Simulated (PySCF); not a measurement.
# A series of derivatives of C=CO[SiH3]

Parent skeleton `[CH2:1]=[CH:2][O:3][SiH3:4]`; one hydrogen on atom 1 is replaced by X. Hydrogens on one atom are averaged.

Method: GFN2-xTB geometry, GIAO PBE0/pcSseg-1 shieldings, in PySCF 2.14 (one conformer, isolated molecule, no relativistic terms, equivalent nuclei averaged).

References, each an isolated molecule treated in the same way: ¹³C (186.93 ppm), ²⁹Si (349.16 ppm), ¹H (31.72 ppm) against TMS; ¹⁷O (336.08 ppm) against H2O.

Parent (X = H): C1 94.3, C2 157.2, O3 97.7, Si4 -44.7, H(C1) 4.36, H(C2) 6.72, H(Si4) 4.95 ppm. Effects are Δδ = δ(X) − δ(H), positive for deshielding.

Question: Give Δδ (ppm) for X = Cl, 4-pyridyl, 2-thienyl, SCF3, cPr, CF=CF2, CH2Cl, SCH3, NHCOCH3.

Answer: 
| X | SMILES | C1 | C2 | O3 | Si4 | H(C1) | H(C2) | H(Si4) |
| --- | --- | --- | --- | --- | --- | --- | --- | --- |
| Cl | [SiH3]O/C=C/Cl | +23.0 | -6.3 | -13.3 | +10.5 | +1.62 | -0.01 | +0.02 |
| 4-pyridyl | [SiH3]O/C=C/c1ccncc1 | +26.1 | -5.8 | -0.1 | +9.8 | +1.86 | +0.92 | +0.15 |
| 2-thienyl | [SiH3]O/C=C\c1cccs1 | +19.7 | -13.5 | +3.5 | +6.8 | +1.97 | -0.20 | +0.21 |
| SCF3 | FC(F)(F)S/C=C/O[SiH3] | +6.0 | +2.6 | +12.8 | +5.6 | +1.07 | +0.35 | +0.08 |
| cPr | [SiH3]O/C=C\C1CC1 | +30.5 | -13.1 | -16.7 | +7.4 | -0.22 | -0.33 | +0.10 |
| CF=CF2 | FC(F)=C(F)/C=C\O[SiH3] | +8.5 | -10.3 | +2.4 | +9.6 | +0.81 | -0.30 | +0.11 |
| CH2Cl | [SiH3]O/C=C\CCl | +23.0 | -9.5 | -9.5 | +10.3 | +0.70 | -0.33 | +0.08 |
| SCH3 | CS/C=C/O[SiH3] | +16.0 | -15.0 | -11.6 | +0.3 | +0.81 | -0.85 | -0.01 |
| NHCOCH3 | CC(=O)N/C=C/O[SiH3] | +20.0 | -21.2 | -34.5 | +3.3 | +2.45 | -0.12 | +0.01 |

Question: Which position responds most, and to which substituents?

Answer: O3: from -34.5 ppm with NHCOCH3 to +12.8 ppm with SCF3.

Experimental scales use liquid or dissolved standards, which lie at an offset from isolated H2O (liquid H2O: subtract about 36 ppm).

Time and hardware: 10 timed runs behind this (PBE0/pcSseg-1 NMR shielding; inputs of 10 to 19 atoms) took 14 to 85 s of wall time each (median 52 s), on one thread of Arm Neoverse N1 or Intel Xeon at 2.7 GHz. The hosts were shared with other jobs.
